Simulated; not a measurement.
Reactions of Cl$_{2}$FGeH$_{3}$OSi, SMILES `F[Si](Cl)(Cl)[O][GeH3]`.

Calculated with an electronic-structure code (gas phase, PBE0-D4/def2-TZVP geometries, no zero-point term in ΔE). CCSD(T)/CBS is the MP2 limit (def2-TZVPP, def2-QZVPP) plus CCSD(T) − MP2 in def2-TZVPP, frozen cores. This one scheme is used for every species. Functionals use def2-TZVPP. For Ge outer-core shells are correlated without core-valence functions, which leaves a few kJ/mol of doubt a bond. Scalar relativity is left out up to krypton. One conformer a species, not always the lowest.

```
                                                                                     reaction  B2PLYP (kJ/mol)  ωB97X-V (kJ/mol)  PBE-D4 (kJ/mol)  MP2/CBS(def2) (kJ/mol)
                   `F[Si](Cl)(Cl)[O][GeH3]` + `OC(F)F` → `F[SiH](Cl)[O][GeH3]` + `OC(F)(F)Cl`              170               166              161                     178
                    `F[Si](Cl)(Cl)[O][GeH3]` + `NB(O)F` → `NB(F)[O][GeH3]` + `O[Si](F)(Cl)Cl`                7                 8                8                      11
                `F[Si](Cl)(Cl)[O][GeH3]` + `CS[SiH3]` → `CS[Si](F)(Cl)Cl` + `[SiH3][O][GeH3]`               27                28               25                      25
  `F[Si](Cl)(Cl)[O][GeH3]` + `O[SiH2]C(O)(F)F` → `O[C](F)(F)[GeH3]` + `O[SiH2]O[Si](F)(Cl)Cl`              -60               -56              -58                     -63
`F[Si](Cl)(Cl)[O][GeH3]` + `[NH2][GeH2][OH]` → `Cl[SiH](Cl)[O][GeH3]` + `[NH2][GeH]([OH])[F]`               49                48               47                      53
                                      `F[Si](Cl)(Cl)[O][GeH3]` + H₂ → GeH₄ + `O[Si](F)(Cl)Cl`               22                24               17                      32
             `F[Si](Cl)(Cl)[O][GeH3]` + `F[SiH]1CO1` → `F[Si]1([GeH3])CO1` + `O[Si](F)(Cl)Cl`               31                30                7                      31
                    `F[Si](Cl)(Cl)[O][GeH3]` + `C1=CN1` → `[GeH3][N]1C=C1` + `O[Si](F)(Cl)Cl`               60                64               51                      56
            `F[Si](Cl)(Cl)[O][GeH3]` + `O[SiH2]SBF` → `O[SiH2]S[Si](F)(Cl)Cl` + `FB[O][GeH3]`              -10               -13              -21                     -13
                 `F[Si](Cl)(Cl)[O][GeH3]` + `O[SiH3]` → `O[SiH2][Si](F)(Cl)Cl` + `[OH][GeH3]`              148               143              116                     153
```

Problem. Give the CCSD(T)/CBS values in the same order. (An estimate is asked.)

Solution. Computed: 173, 10, 28, -62, 54, 26, 28, 59, -11, 147 kJ/mol.

Largest T1 diagnostic: 0.013, for `F[Si]1([GeH3])CO1`.

Wall times of runs on species here (2 to 10 atoms): PBE-D4/def2-TZVPP single point (28 runs), 0.1 to 18 s each on 2 to 4 threads, plus one NVIDIA H100 GPU for 3 of the runs; wB97X-V/def2-TZVPP single point (28 runs), 0.15 to 17 s each on 2 to 4 threads, plus one NVIDIA H100 GPU for 3 of the runs; CCSD(T)/def2-QZVPP single point (4 runs), 0.15 to 75 s each on 2 to 4 threads, plus one NVIDIA H100 GPU for one of the runs; PBE0-D4/def2-TZVP vibrational analysis (22 runs), 0.15 s to 3.4 min each on 2 to 4 threads, plus one NVIDIA H100 GPU for one of the runs. They ran on various AMD EPYC, Arm Neoverse and Intel Xeon processors (where recorded). Some hosts and some GPUs were shared, so the times are rough. The program was a development build.
